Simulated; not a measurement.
A set of 12 reactions (redistribution), with CCSD(T)/CBS values in kJ/mol:

```json
{"reaction": "`C[SiH2]O[SiH3]` + `CSP` → `C[SiH2]SP` + `CO[SiH3]`", "ΔE": "95.5"}
{"reaction": "`CB[SiH2]Cl` + `[OH][Al]([F])[CH2]Cl` → `FB[SiH2]Cl` + `[CH3][Al]([OH])[CH2]Cl`", "ΔE": "57.2"}
{"reaction": "`C[CH2][Ga]([Cl])[Cl]` + `N[SiH2][SiH3]` → `[SiH3][Ga]([Cl])[Cl]` + `CC[SiH2]N`", "ΔE": "-28.9"}
{"reaction": "`[NH2][GaH][CH2]F` + `C[SiH](O)O[SiH2]O` → `[NH2][GaH][O][SiH2]O` + `C[SiH](O)CF`", "ΔE": "37.4"}
{"reaction": "`FC([SiH3])[SiH2]Cl` + `C[N](C)[AlH][SH]` → `FC([SiH3])[SiH2]S` + `C[N](C)[AlH][Cl]`", "ΔE": "-21.6"}
{"reaction": "`CCB(F)Cl` + `[O]=[W](=[O])([OH])[F]` → `CCB(F)F` + `[O]=[W](=[O])([OH])[Cl]`", "ΔE": "-69.2"}
{"reaction": "`[AlH2][NH][SiH2][SiH3]` + `N=C=C(F)[SeH]` → `F[SiH2][NH][AlH2]` + `N=C=C([SiH3])[SeH]`", "ΔE": "-309.2"}
{"reaction": "`C[B](F)[SbH][Cl]` + `F[SiH2][SiH3]` → `CB(F)[SiH2]F` + `[SiH3][SbH][Cl]`", "ΔE": "-4.3"}
{"reaction": "`[AlH2][NH][SiH2][SiH3]` + `BCCI` → `BC[SiH2][NH][AlH2]` + `[SiH3]CI`", "ΔE": "-62.2"}
{"reaction": "`C=CS[Si](F)(F)F` + `[CH3][Zn][S][Si](Cl)(Cl)Cl` → `[CH3][Zn][S][Si](F)(F)F` + `C=CS[Si](Cl)(Cl)Cl`", "ΔE": "4.4"}
{"reaction": "`O[Si](O)(F)CF` + `[CH3][Al]([OH])[F]` → `O[Si](O)(O)F` + `[CH3][Al]([F])[CH2]F`", "ΔE": "34.7"}
{"reaction": "`O[SiH]([SiH3])S` + `OBN[SiH3]` → `O[SiH]([SiH3])N[SiH3]` + `OBS`", "ΔE": "39.7"}
```

Isolated molecules relaxed with PBE0-D4/def2-TZVP; ΔE leaves out vibrations. CCSD(T)/CBS adds triple-zeta CCSD(T) − MP2 to the extrapolated MP2 energy (def2 sets, frozen cores). This one scheme is used for every species. DFT in def2-TZVPP. B3LYP here is the variant with VWN-RPA as its local correlation; programs differ in this. Elements past krypton have def2 core potentials. For Ga, I, Sb, Se, W outer-core shells are correlated without core-valence functions, which leaves a few kJ/mol of doubt a bond. Scalar relativity is left out up to krypton. One conformer a species, not always the lowest. Close contacts that the SMILES don't draw, and that count in the energies: Cl···Al 2.59 Å in `[OH][Al]([F])[CH2]Cl`; Cl···Al 2.60 Å in `[CH3][Al]([OH])[CH2]Cl`; Cl···Zn 2.90 Å in `[CH3][Zn][S][Si](Cl)(Cl)Cl`.

(1) Give the mean, mean absolute and largest difference (level minus CCSD(T)/CBS, kJ/mol) for: B3LYP-D4, ωB97X-V, ωB97M-V, B2PLYP, PBE, HF/def2-TZVPP, MP2/def2-TZVPP, SCS-MP2/def2-TZVPP, CCSD/def2-TZVPP, CCSD(T)/def2-TZVPP, HF/def2-QZVPP, SCS-MP2/def2-QZVPP, MP2/CBS(def2), CCSD/CBS(def2). (Best estimate.)

The largest T1 diagnostic in the set is 0.023, for `[O]=[W](=[O])([OH])[F]` (customary mark 0.02).

CCSD(T)/CBS is a level of theory with its own doubt, and the functionals carry their triple-zeta basis error, so these figures describe this set and don't rank the functionals.

Answers

(1) The program gave:
```csv
level,mean,mean absolute,largest
B3LYP-D4,0.7,4.4,17.1
ωB97X-V,1.5,4.5,17.6
ωB97M-V,-0.7,3.5,8.9
B2PLYP,-0.4,2.3,-4.6
PBE,3.8,9.6,48.3
HF/def2-TZVPP,-1.3,5.4,-16.6
MP2/def2-TZVPP,-3.4,4.4,-20.4
SCS-MP2/def2-TZVPP,-2.3,3.2,-13.3
CCSD/def2-TZVPP,-0.1,1.3,2.6
CCSD(T)/def2-TZVPP,-0.4,2.1,5.6
HF/def2-QZVPP,-1.3,6.0,-19.3
SCS-MP2/def2-QZVPP,-2.0,3.6,-17.5
MP2/CBS(def2),-2.9,4.6,-25.9
CCSD/CBS(def2),0.3,1.3,-3.0
```

Wall times of runs on species here (6 to 14 atoms): PBE0-D4/def2-TZVPP single point (47 runs), 0.85 to 16 s each on 2 to 4 threads, plus one NVIDIA H100 GPU for 7 of the runs; wB97X-V/def2-TZVPP single point (47 runs), 2.2 to 15 s each on 2 to 4 threads, plus one NVIDIA H100 GPU for 7 of the runs; wB97M-V/def2-TZVPP single point (47 runs), 2.9 to 23 s each on 2 to 4 threads, plus one NVIDIA H100 GPU for 7 of the runs; MP2/def2-QZVPP single point (42 runs), 4.2 to 33 s each on 2 to 4 threads, plus one NVIDIA H100 GPU for 5 of the runs; PBE0-D4/def2-TZVP relaxation (47 runs), 6 s to 3.2 min each on 2 to 4 threads, plus one NVIDIA H100 GPU for 8 of the runs; PBE0-D4/def2-TZVP vibrational analysis (29 runs), 20 s to 6.1 min each on 2 to 4 threads, plus one NVIDIA H100 GPU for 3 of the runs. They ran on various AMD EPYC, Arm Neoverse and Intel Xeon processors (where recorded). Some hosts and some GPUs were shared with other jobs. The program was a development build.
